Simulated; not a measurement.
Input (PBE/def2-TZVPD):

Input:
```yaml
crystal:
  periodic: [false, false, false]
  atoms:
    - {symbol: W, position_ang: [0.00000000, -0.00000000, 0.00000000]}
    - {symbol: F, position_ang: [1.81594034, -0.35520853, -0.31973616]}
    - {symbol: F, position_ang: [-0.78499781, -0.51394131, 1.62655661]}
    - {symbol: F, position_ang: [-1.03094253, 0.86914984, -1.30682045]}
basis:
  gaussian:
    orbitals: def2-TZVPD
hamiltonian:
  xc: {name: PBE}
magnetization: {spin_polarized: true, initial_magnetization: 3}
output: {forces: true}
```

Output:

```
Functional definition: PBE
integrals: 0.07 GiB planned
937 factors; their error is unknown
mean field: 0.65 GiB planned
mean field evaluation 1: about -9971.4223 eV, gradient 4.2e1 eV
mean field evaluation 2: about -9920.9456 eV, gradient 1.4e2 eV
mean field evaluation 4: about -9976.3087 eV, gradient 4.4e0 eV
mean field evaluation 8: about -9976.3871 eV, gradient 6.1e-2 eV
mean field evaluation 16: about -9976.3871 eV, gradient 1.8e-5 eV
mean field -9976.38710990 eV, -366.6254640508 hartree, gradient 1.8e-5 eV, S^2 3.755909; 0 other end points of the search recorded, 0 dependent functions left out
the calculation of the forces begins
reference -9976.38716827 eV, -366.6254661960 hartree; 22, 19 occupied and 141, 144 virtual orbitals, 937 factors
Total energy: -9976.38716827 eV, -366.6254661960 hartree
Atom 0 at     0.000000    -0.000000     0.000000 Å, force    -0.000094     0.000018     0.000016 eV/Å
Atom 1 at     1.815940    -0.355209    -0.319736 Å, force     0.094234    -0.018433    -0.016592 eV/Å
Atom 2 at    -0.784998    -0.513941     1.626557 Å, force    -0.040681    -0.026721     0.084487 eV/Å
Atom 3 at    -1.030943     0.869150    -1.306820 Å, force    -0.053459     0.045135    -0.067912 eV/Å
Dipole moment:    -0.000000     0.000000     0.000000 e Å
```

The spin state was set by rule; other spins were not relaxed.
